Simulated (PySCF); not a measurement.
Heteroatom series: benzo-fused heterole. Isolated molecules, 0 K electronic values unless said otherwise. Strings in code marks are SMILES.

All values below come from PBE-D3(BJ)/def2-TZVP // PBE0-D3(BJ)/def2-SVP (PySCF). Excitations are Tamm–Dancoff values on a coarser integration grid. The basis has no diffuse functions, so Rydberg states are missing or too high.

```csv
species,HOMO–LUMO gap (eV),HOMO (eV),S1 excitation (TDA) (eV),dipole moment (D),S1–T1 gap (TDA) (eV),S1 oscillator strength
E = [NH] (`c1ccc2c(cc[nH]2)c1`),[?],-5.02,[?],2.26,1.18,[?]
E = N(C) (`c1c2ccn(c2ccc1)C`),3.71,-4.91,4.37,2.45,1.06,0.058
E = C (`C1=Cc2ccccc2C1`),3.80,-5.39,4.47,0.76,[?],[?]
E = [GaH] (`[CH]1=Cc2cccc[c]2[GaH]1`),2.65,-5.58,2.98,[?],0.61,0.019
```

Task: What belongs in the gaps?

Result: 
- E = [NH] (`c1ccc2c(cc[nH]2)c1`), HOMO–LUMO gap (eV): 3.82
- E = [NH] (`c1ccc2c(cc[nH]2)c1`), S1 excitation (TDA) (eV): 4.56
- E = [NH] (`c1ccc2c(cc[nH]2)c1`), S1 oscillator strength: 0.056
- E = C (`C1=Cc2ccccc2C1`), S1–T1 gap (TDA) (eV): 1.22
- E = C (`C1=Cc2ccccc2C1`), S1 oscillator strength: 0.003
- E = [GaH] (`[CH]1=Cc2cccc[c]2[GaH]1`), dipole moment (D): 0.45
